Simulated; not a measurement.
Reactions of GeH6O3Si, SMILES `O[SiH](O)[O][GeH3]`.

Gas-phase electronic energies from the program, PBE0-D4/def2-TZVP geometries. CCSD(T)/CBS is the MP2 limit (def2-TZVPP, def2-QZVPP) plus CCSD(T) − MP2 in def2-TZVPP, frozen cores. This one scheme is used for every species. Functionals use def2-TZVPP. Elements past krypton have def2 core potentials. For Br, Ge, W outer-core shells are correlated without core-valence functions, which leaves a few kJ/mol of doubt a bond. Scalar relativity is left out up to krypton. One conformer a species, not always the lowest.

| reaction | ωB97X-V (kJ/mol) | PBE-D4 (kJ/mol) | CCSD(T)/CBS(def2) (kJ/mol) |
| --- | --- | --- | --- |
| `O[SiH](O)[O][GeH3]` + `C[SiH2]F` → `C[SiH](O)O` + `F[SiH2][O][GeH3]` | 6 | 6 | 6 |
| `O[SiH](O)[O][GeH3]` + CH₃OH → `CO[SiH](O)O` + `[OH][GeH3]` | 16 | 14 | 18 |
| `O[SiH](O)[O][GeH3]` + `CB[SiH](O)Cl` → `C[BH][GeH3]` + `O[SiH](O)O[SiH](O)Cl` | -108 | -106 | -117 |
| `O[SiH](O)[O][GeH3]` + `F[SiH2]F` → `O[SiH](O)[SiH](F)F` + `[OH][GeH3]` | 161 | 136 | 169 |
| `O[SiH](O)[O][GeH3]` + `[OH][W]([OH])([OH])([OH])([F])[Cl]` → `O[SiH](Cl)[O][GeH3]` + `[OH][W]([OH])([OH])([OH])([OH])[F]` | 20 | 21 | 25 |
| `O[SiH](O)[O][GeH3]` + `FBBr` → `O[SiH](O)Br` + `FB[O][GeH3]` | -45 | -49 | -42 |
| `O[SiH](O)[O][GeH3]` + `CO[SiH](C)O` → `C[SiH](O)O[SiH](O)O` + `C[O][GeH3]` | -8 | -10 | -9 |
| `O[SiH](O)[O][GeH3]` + `[CH3][Al]([OH])[F]` → `[CH3][Al]([F])[O][GeH3]` + `O[SiH](O)O` | 2 | 3 | 2 |
| `O[SiH](O)[O][GeH3]` + `O[Si](O)(F)F` → `O[SiH](O)O[Si](O)(F)F` + `[OH][GeH3]` | -7 | -9 | -7 |

Largest T1 diagnostic: 0.022, for `[OH][W]([OH])([OH])([OH])([OH])[F]`.

Wall times of runs on species here (4 to 15 atoms): PBE-D4/def2-TZVPP single point (26 runs), 0.4 to 25 s each on 2 to 4 threads, plus one NVIDIA H100 GPU for 6 of the runs; PBE0-D4/def2-TZVP vibrational analysis (17 runs), 4.1 s to 2.6 min each on 2 to 4 threads, plus one NVIDIA H100 GPU for 2 of the runs. They ran on various AMD EPYC, Arm Neoverse and Intel Xeon processors (where recorded). Some hosts and some GPUs were shared with other jobs. The program was a development build.
